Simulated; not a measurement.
Values are calculated unless marked as measured or tabulated.
Ionisation of the hassium ion Hs3+, [Rn] 5f14 6d4 7s1, to [Rn] 5f14 6d4 as the strength of local exchange is varied. Level of theory: scalar-relativistic Kohn-Sham, Slater X-alpha exchange (alpha = 2/3 is LDA exchange), no correlation, spin-polarised, spherical densities, point nucleus; open shells are filled with parallel spins first (spin-orbit coupling, left out, can overturn this in heavy ions) (a radial shooting solver on a logarithmic mesh with Libxc functionals).

| alpha | E(Hs3+) (hartree) | exchange (hartree) | IE (eV) | -e of the level emptied (eV) | <r> of it (bohr) |
|---|---|---|---|---|---|
| 0.592 | -42522.2516 | -536.2956 | 37.620 | 33.141 (7s) | 2.385 |
| 0.667 | -42591.0745 | -605.2435 | 38.690 | 34.209 (7s) | 2.357 |
| 0.75 | -42667.3722 | -681.8089 | 39.890 | 35.409 (7s) | 2.327 |
| 0.788 | -42702.3505 | -716.9551 | 40.445 | 35.965 (7s) | 2.314 |
| 0.797 | -42710.6391 | -725.2877 | 40.576 | 36.097 (7s) | 2.310 |
| 0.872 | -42779.7753 | -794.8520 | 41.681 | 37.206 (7s) | 2.284 |

NIST Atomic Spectra Database: 37.7 +/- 0.5 eV (semi-empirical). The Delta-SCF value meets it near alpha = 0.60. Open shells are spherical and high-spin; term and fine-structure splittings are not resolved. Spin-orbit splitting is averaged out at the scalar-relativistic level.

Time and hardware: 12 timed runs behind this took 0.49 to 0.51 s of wall time each (median 0.5 s), on one thread (processor not recorded).
